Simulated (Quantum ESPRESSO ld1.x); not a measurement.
The numbers below are computed, except where a source is named.
Task: The aim is the protactinium ion Pa2+ in [Rn] 5f2 6d1. What will ld1.x (Quantum ESPRESSO 7.5) do with this input?

```
 &input
    zed=91.0,
    iswitch=1,
    rel=2,
    dft='BLYP',
    config='[Rn] 5f2 6d1',
    lsmall=.true.,
    isic=1,
    latt=1,
    prefix='ld1',
    max_out_wfc=37,
    file_charge='ld1.rho',
 /
```

Result: Refused. The program stops in ld1_readin with "isic and latter correction not allowed": the two corrections exclude each other.

Output (excerpt):

```
     Program LD1 v.7.5 starts

 %%%%%%%%%%%%%%%%%%%%%%%%%%%%%%%%%%%%%%%%%%%%%%%%%%%%%%%%%%%%%%%%%%%%%%%%%%%%%%
     Error in routine ld1_readin (1):
     isic and latter correction not allowed
 %%%%%%%%%%%%%%%%%%%%%%%%%%%%%%%%%%%%%%%%%%%%%%%%%%%%%%%%%%%%%%%%%%%%%%%%%%%%%%

     stopping ...
```

Run on one thread of a shared host, so times are rough (Intel(R) Xeon(R) Processor @ 2.60GHz): 0.14 s of CPU time, 1 s wall.
